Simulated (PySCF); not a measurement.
The vertical singlet excitations below were computed for one of the candidates. Method used: PySCF, TDDFT wB97X-D/def2-SVPD, vertical, gas phase, core orbitals frozen in the response. Geometries: PBE0-D3(BJ)/def2-SVP, one conformer each.

| state | E (eV) | f |
| --- | --- | --- |
| S1 | 5.88 | 0.017 |
| S2 | 6.79 | 0.184 |
| S3 | 6.88 | 0.168 |
| S4 | 7.03 | 0.019 |
| S5 | 7.21 | 0.023 |
| S6 | 7.45 | 0.0070 |
| S7 | 7.66 | 0.081 |
| S8 | 7.75 | 0.019 |
| S9 | 8.18 | 0.0081 |
| S10 | 8.24 | 0.028 |

Orbital energies (eV): HOMO-3 -10.99, HOMO-2 -10.03, HOMO-1 -9.42, HOMO -8.28, LUMO 1.40, LUMO+1 2.56, LUMO+2 2.90.

Question: Which candidate is it? All have the formula C4H12BN.
A. `C=C(C)[B@@H-](C)[NH3+]`
B. `CB(N)C(C)C`
C. `[BH3-][NH2+]C1CCC1`

Answer: A. Its S1, at 5.88 eV, is the lowest among the candidates; the nearest of the others has S1 at 7.20 eV. S1 is HOMO→LUMO (90%). Löwdin shares by element: HOMO carbon 70% or more, boron 7% (atoms not listed hold the other 22%); LUMO hydrogen 39% or more, boron 29% (atoms not listed hold the other 32%). At the same level the other candidates give, for their lowest levels:
- `CB(N)C(C)C`: 7.36 eV (f 0.001); 7.43 eV (f 0.046); 7.66 eV (f 0.010); 8.53 eV (f 0.243); 8.68 eV (f 0.065); T1 6.83 eV; HOMO -9.67, LUMO 1.80 eV
- `[BH3-][NH2+]C1CCC1`: 7.20 eV (f 0.033); 7.29 eV (f 0.028); 8.30 eV (f 0.001); 8.33 eV (f 0.006); 8.40 eV (f 0.056); T1 7.14 eV; HOMO -9.54, LUMO 1.80 eV

The values belong to the conformer `[CH2:1]=[C:2]([CH3:3])[B@@H-:4]([CH3:5])[NH3+:6]`: C1–C2–B4–C5 -112°.
Triplets come from the Tamm–Dancoff approximation.

Cost: 3 timed runs behind this (TDDFT wB97X-D/def2-SVPD; inputs of 18 atoms) took 90 s to 2.3 min of wall time each, on one thread (processor not recorded).
